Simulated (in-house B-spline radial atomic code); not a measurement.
# Pa³¹⁺: [Ne] 3s2 (3p1/2)1 (3p3/2)4 3d10 4s2 4p6 4d10 4f14 5s1 (with a hole in an inner shell)

Computed with a B-spline radial code for spherical atoms: Dirac-Hartree-Fock, average of the jj configuration, Fermi nucleus of rms radius 5.69952 fm.

Z_r = [3n² - l(l+1)]/(2<r>); Z_e = n√(-2ε); the last column is Slater's effective charge. Values are occupation-weighted means over j. An effective charge above Z reflects the relativistic contraction of the inner shells.

```
shell  electrons   ε (eV)  <r> (bohr)     Z_r    Z_e  Slater
   1s          2  -114500     0.01388  108.10  91.74   90.70
   2s          2   -22307     0.05741  104.51  80.98   86.85
   2p          6   -19093     0.05331   93.79  74.92   86.85
   3s          2  -6379.4      0.1488   90.70  64.96   80.10
   3p          5  -5353.3      0.1542   81.04  59.51   80.10
   3d         10  -4519.1      0.1393   75.40  54.67   70.85
   4s          2  -2299.5       0.321   74.76  52.00   64.10
   4p          6  -1982.7      0.3404   67.58  48.29   64.10
   4d         10  -1621.4      0.3512   59.80  43.67   52.85
   4f         14  -1257.8      0.3394   53.03  38.46   41.45
   5s          1  -1082.4      0.6171   60.77  44.60   36.80
```

The least bound orbital is 5s1/2 at -1082 eV, and it is also the most diffuse (<r> = 0.6171 bohr). The part-filled 3p shell lies below the filled 4f shell in orbital energy.

For the 1s electron the small component carries 12.4 % of the norm, the zero-frequency Breit interaction raises the level by 484.6 eV, self-energy by 335 eV, and vacuum polarisation lowers it by 82.23 eV.

Cost: the calculation behind this needed 1.2 s on one thread (processor not recorded).
